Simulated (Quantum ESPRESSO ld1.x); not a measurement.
Results of a calculation; reference values are marked as such.
Species: the americium ion Am13+. Configuration: [Hg] 6p2.

Level of theory: scalar-relativistic Kohn-Sham, LDA (Slater exchange, VWN5 correlation), spin-polarised, spherical densities, point nucleus; open shells are filled with parallel spins first (ld1.x of Quantum ESPRESSO 7.5).

Energy parts (hartree):
| part | energy |
|---|---|
| total | -30330.991 |
| kinetic | 36248.781 |
| electron-nucleus | -76627.280 |
| Hartree | 10524.064 |
| exchange-correlation | -476.555 |

Orbitals (lengths in bohr, moments of r in powers of bohr; <r^-3> diverges for s and p1/2; r(max) is where P^2 peaks):
| orbital | occ. | eigenvalue (hartree) | <1/r> | <r^-3> | r(max) |
|---|---|---|---|---|---|
| 1s up | 1 | -4623.15 | 130.6 | - | 0.0076 |
| 1s down | 1 | -4623.14 | 130.6 | - | 0.0076 |
| 2s up | 1 | -882.140 | 30.76 | - | 0.046 |
| 2s down | 1 | -882.136 | 30.76 | - | 0.046 |
| 2p up | 3 | -725.360 | 25.16 | 54520 | 0.040 |
| 2p down | 3 | -725.355 | 25.16 | 54520 | 0.040 |
| 3s up | 1 | -231.452 | 11.30 | - | 0.130 |
| 3s down | 1 | -231.448 | 11.30 | - | 0.130 |
| 3p up | 3 | -188.309 | 9.734 | 13390 | 0.134 |
| 3p down | 3 | -188.305 | 9.734 | 13390 | 0.134 |
| 3d up | 5 | -152.871 | 8.998 | 1443 | 0.110 |
| 3d down | 5 | -152.867 | 8.998 | 1443 | 0.110 |
| 4s up | 1 | -66.3392 | 4.945 | - | 0.289 |
| 4s down | 1 | -66.3331 | 4.945 | - | 0.289 |
| 4p up | 3 | -52.2591 | 4.307 | 3593 | 0.310 |
| 4p down | 3 | -52.2527 | 4.308 | 3593 | 0.310 |
| 4d up | 5 | -38.7971 | 3.893 | 355.6 | 0.313 |
| 4d down | 5 | -38.7901 | 3.893 | 355.6 | 0.313 |
| 4f up | 7 | -24.7720 | 3.558 | 80.83 | 0.271 |
| 4f down | 7 | -24.7651 | 3.558 | 80.85 | 0.271 |
| 5s up | 1 | -21.3336 | 2.281 | - | 0.593 |
| 5s down | 1 | -21.3192 | 2.281 | - | 0.593 |
| 5p up | 3 | -16.8087 | 1.972 | 923.1 | 0.658 |
| 5p down | 3 | -16.7922 | 1.973 | 924.2 | 0.658 |
| 5d up | 5 | -12.1857 | 1.685 | 79.52 | 0.737 |
| 5d down | 5 | -12.1615 | 1.689 | 79.89 | 0.731 |
| 6s up | 1 | -9.07001 | 1.125 | - | 1.17 |
| 6s down | 1 | -8.98792 | 1.131 | - | 1.16 |
| 6p up | 2 | -7.56680 | 0.9836 | 265.1 | 1.32 |
| 6p down | 0 | -7.47339 | 0.9857 | 266.9 | 1.32 |

The highest occupied level is 6p up at -205.90 eV. For comparison, the ionisation energy in NIST's Atomic Spectra Database is 225 eV (theoretical). In exact Kohn-Sham theory the highest level is minus the ionisation energy; the functional's error, spin-orbit coupling or QED terms that a run lacks, the filling of open shells and the uncertainty of a tabulated value can all part the two.

Beside tabulated values, note that scalar-relativistic runs lack spin-orbit coupling.

Cost: the run behind this took 1.1 s of wall time on one thread (processor not recorded).
